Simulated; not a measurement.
Reaction (redistribution): `CB(Cl)Br` + `CS[SiH2][GeH3]` → `CSB(C)Br` + `Cl[SiH2][GeH3]`

Program: an electronic-structure code. Geometries: PBE0-D4/def2-TZVP. ΔE: electronic, gas phase. CCSD(T)/CBS is the MP2 limit (def2-TZVPP, def2-QZVPP) plus CCSD(T) − MP2 in def2-TZVPP, frozen cores. Functionals use def2-TZVPP. For Br, Ge outer-core shells are correlated without core-valence functions, which leaves a few kJ/mol of doubt a bond. Scalar relativity is left out up to krypton. Each species was taken in one conformer, which may not be the lowest.

```csv
level,ΔE (kJ/mol)
PBE,-36.5
CCSD(T)/def2-TZVPP,-38.9
HF/def2-QZVPP,-41.0
MP2/CBS(def2),-41.9
```

Problem. What does CCSD(T)/CBS give? (Estimate.)

Solution. Computed: -40.2 kJ/mol. The listed levels differ from it by 3.7, 1.3, -0.8, -1.7 kJ/mol.

Largest T1 diagnostic among the species: 0.012.

CCSD(T)/CBS has its own doubt, a few kJ/mol and more with outer-core shells, so smaller differences from it don't rank the levels.

Wall-clock times of runs on species here: PBE0-D4/def2-TZVP vibrational analysis (3 runs), 1.7 to 3.1 min each. They ran on 2 to 4 threads of Intel Xeon 6975P-C (where recorded). Some shared hosts; development build.
